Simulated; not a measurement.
Results of a calculation; reference values are marked as such.
Species: neutral ytterbium. Configuration: [Kr] 4d10 4f14 5s2 5p5.75 6s2 5d0.25 (fractional occupations, a model configuration). Level of theory: Dirac Kohn-Sham, PW91, spin-unpolarised, spherical densities, finite nucleus; open shells fill j = l - 1/2 first; Fermi nuclear charge, rms radius 5.3108 fm (a radial shooting solver on a logarithmic mesh with Libxc functionals).

Normalised radial functions P(r) = r R(r) (large component), r in bohr:

r           4f5/2    6s1/2    5d3/2
0.0009797  0.0000   0.0143   0.0000
0.001349   0.0000   0.0183   0.0000
0.001843   0.0000   0.0230   0.0000
0.002518   0.0000   0.0284   0.0000
0.00344    0.0000   0.0344   0.0001
0.004738   0.0000   0.0405   0.0002
0.006472   0.0000   0.0452   0.0004
0.008842   0.0000   0.0467   0.0010
0.01208    0.0001   0.0425   0.0021
0.01664    0.0004   0.0286   0.0047
0.02273    0.0012   0.0038   0.0099
0.03105    0.0034  -0.0302   0.0200
0.04276    0.0098  -0.0632   0.0386
0.05841    0.0265  -0.0725   0.0672
0.0798     0.0663  -0.0370   0.1031
0.109      0.1520   0.0397   0.1312
0.1501     0.3174   0.1034   0.1196
0.2051     0.5676   0.0681   0.0389
0.2802     0.8648  -0.0658  -0.0959
0.3828     1.0992  -0.1544  -0.1983
0.5272     1.1483  -0.0477  -0.1608
0.7202     0.9937   0.1680   0.0275
0.9839     0.7340   0.2524   0.2714
1.344      0.4731   0.0807   0.4604
1.851      0.2643  -0.2491   0.5397
2.529      0.1326  -0.5047   0.5177
3.455      0.0594  -0.5657   0.4416
4.758      0.0221  -0.4248   0.3268
6.5        0.0065  -0.2138   0.2023
8.88       0.0014  -0.0731   0.1066
12.13      0.0002  -0.0132   0.0368

4f5/2: eigenvalue -4.720 eV, 0 radial nodes, <r> = 0.774 bohr, 90 % of the charge inside 1.35 bohr. 6s1/2: eigenvalue -4.176 eV, 5 radial nodes at r = 0.0236, 0.0939, 0.244, 0.566, 1.46 bohr, <r> = 3.85 bohr, 90 % of the charge inside 5.73 bohr. 5d3/2: eigenvalue -1.170 eV, 2 radial nodes at r = 0.226, 0.694 bohr, <r> = 3.38 bohr, 90 % of the charge inside 5.93 bohr.

Time and hardware: the calculation behind this took 0.47 s on one thread (processor not recorded).
